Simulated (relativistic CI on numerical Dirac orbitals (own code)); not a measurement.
A reference radial Dirac CI calculation of Fl I gave the lowest total energy -49569.55497 Ha in 67 SCF steps, from this input:

```
atom Fl  Z=114  charge=0  electrons=114
nucleus A=290  rms_radius_fm=6.1036
hamiltonian dirac-coulomb  breit=on  qed=on  c_scale=1
orbitals kli  potential=per-configuration
slater_scale 1
correlation none
mixing on
grid step=0.0125 r_max=393.8
scf mixing=0.4 start=green max_iterations=150 tolerance=2e-08 node_fill=0.05
configurations
  [Rn] 5f14 6d10 7s2 7p2
  [Rn] 5f14 6d10 7s2 7p 7d
  [Rn] 5f14 6d10 7s2 7p 8s
  [Rn] 5f14 6d10 7s2 7p 8p
  [Rn] 5f14 6d10 7s2 7p 8d
end
```

One setting was then changed (and the iteration limit cut to 87), and the output read:

```
SCF 1: [Rn] 5f14 6d10 7s2 7p2
 iter      energy (Ha)   residual   last orbital (Ha)
    1    -49663.413107   3.23e+00     -0.29363
    2    -49728.774915   1.41e+00     -0.14943
    3    -49737.741605   7.68e-01     -0.17871
    4    -49743.451322   1.22e-01     -0.18595
    5    -49743.803312   1.81e-02     -0.18368
    6    -49743.784029   3.56e-03     -0.18346
    7    -49743.782515   1.35e-03     -0.18401
    8    -49743.781714   3.35e-04     -0.18366
    9    -49743.781707   9.41e-05     -0.18371
   10    -49743.781732   5.69e-06     -0.18374
   11    -49743.781733   4.33e-08     -0.18374
   12    -49743.781733   2.04e-08     -0.18374
   13    -49743.781733   8.89e-09     -0.18374
      7d3/2 not found; potential halved back
error: SCF of 1s2 2s2 2p6 3s2 3p6 3d10 4s2 4p6 4d10 4f14 5s2 5p6 5d10 5f14 6s2 6p6 6d10 7s2 7p 7d stopped: an orbital could not be found
end: not converged
```

Q: Which setting was changed?
A. speed of light
B. charge
C. QED terms
D. grid step

A: D. The grid step 0.3. This setting is bad on purpose; its numbers may not be properties of the ion.
